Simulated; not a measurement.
One change: `OCN[SiH2]Br` becomes `OC[NH][GeH3]`.

PBE0-D4/def2-TZVP geometries, multiplicity 1. Each molecule was computed in one conformer, which needn't be the lowest.

Scalar relativity is left out up to krypton.

```json
{"property": "HOMO energy (ωB97M-V/def2-TZVPP) / eV", "`OCN[SiH2]Br`": "-10.02"}
{"property": "HOMO–LUMO gap (PBE0/def2-TZVPP) / eV", "`OCN[SiH2]Br`": "7.92"}
{"property": "LUMO energy (ωB97M-V/def2-TZVPP) / eV", "`OCN[SiH2]Br`": "1.78"}
{"property": "HOMO energy (PBE/def2-TZVPP) / eV", "`OCN[SiH2]Br`": "-6.31"}
{"property": "size of the dipole moment (PBE/def2-TZVPP) / D", "`OCN[SiH2]Br`": "2.86"}
{"property": "HOMO energy (PBE0/def2-TZVPP) / eV", "`OCN[SiH2]Br`": "-7.72"}
```

**Question.** What does the change do to each property? (Estimate.)

**Answer.** The calculation gave: 
```tsv
property	`OC[NH][GeH3]`	shift
HOMO energy (ωB97M-V/def2-TZVPP) / eV	-9.53	0.49
HOMO–LUMO gap (PBE0/def2-TZVPP) / eV	7.92	0.00
LUMO energy (ωB97M-V/def2-TZVPP) / eV	2.29	0.51
HOMO energy (PBE/def2-TZVPP) / eV	-5.82	0.49
size of the dipole moment (PBE/def2-TZVPP) / D	1.24	-1.62
HOMO energy (PBE0/def2-TZVPP) / eV	-7.20	0.52
```

Dipoles are sizes alone; their direction can turn.

Spin–orbit coupling is left out; it splits and shifts lone-pair levels of the heavy atoms by tenths of an eV.

Positive LUMOs are unbound, so they and the gaps depend on the basis.

Wall-clock times of runs on species here (11 atoms): PBE0-D4/def2-TZVPP single point (2 runs), 3 to 7 s each on 2 to 4 threads; wB97M-V/def2-TZVPP single point (2 runs), 12 to 21 s each on 2 to 4 threads; PBE0-D4/def2-TZVP relaxation (2 runs), 27 to 39 s each on 2 to 4 threads, plus one NVIDIA H100 GPU for one of the runs. They ran on AMD EPYC 7R13 or Arm Neoverse V1. The hosts and some GPUs were shared, and the program was a development build.
